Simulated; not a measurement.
Program: an electronic-structure code. Geometries: PBE0-D4/def2-TZVP. ΔE: electronic, gas phase. CBS: MP2 limit from def2 TZ/QZ plus the TZ coupled-cluster correction, frozen cores. This one scheme is used for every species. Functionals use def2-TZVPP. B3LYP here is the variant with VWN-RPA as its local correlation; programs differ in this. For Ga outer-core shells are correlated without core-valence functions, which leaves a few kJ/mol of doubt a bond. Scalar relativity is left out up to krypton. One conformer a species, not always the lowest.

`[BH2][Ga]([BH2])[F]` + `COCO` → `BCOCO` + `[BH2][GaH][F]`  (formal exchange of groups at a B–Ga bond)

```
             level  ΔE (kJ/mol)  difference from CCSD(T)/CBS
            PBE-D4        -19.5                         -4.5
         r2SCAN-D4        -22.3                         -7.3
           PBE0-D4        -19.8                         -4.8
          B3LYP-D4        -20.3                         -5.3
           ωB97X-V        -21.2                         -6.2
           ωB97M-V        -24.5                         -9.5
            B2PLYP        -19.8                         -4.8
            r2SCAN        -22.1                         -7.1
              PBE0        -19.4                         -4.4
             B3LYP        -19.7                         -4.7
SCS-MP2/def2-TZVPP        -17.9                         -2.9
CCSD(T)/def2-TZVPP        -16.1                         -1.1
    MP2/def2-QZVPP        -19.3                         -4.3
SCS-MP2/def2-QZVPP        -18.0                         -3.0
      HF/CBS(def2)        -21.3                         -6.3
    CCSD/CBS(def2)        -14.8                          0.2
       CCSD(T)/CBS        -15.0                            0
```

Largest T1 diagnostic among the species: 0.014.

CCSD(T)/CBS has its own doubt, a few kJ/mol and more with outer-core shells, so smaller differences from it don't rank the levels.

Wall-clock times of runs on species here (6 to 12 atoms): PBE-D4/def2-TZVPP single point (4 runs), 1.4 to 4.3 s each on 2 to 4 threads; wB97X-V/def2-TZVPP single point (4 runs), 4.6 to 13 s each on 2 to 4 threads; MP2/def2-QZVPP single point (3 runs), 10 to 40 s each on 2 to 4 threads; PBE0-D4/def2-TZVP vibrational analysis (2 runs), 44 s to 2.8 min each on 2 threads. They ran on various AMD EPYC, Arm Neoverse and Intel Xeon processors. The hosts were shared, so the times are rough. The program was a development build.
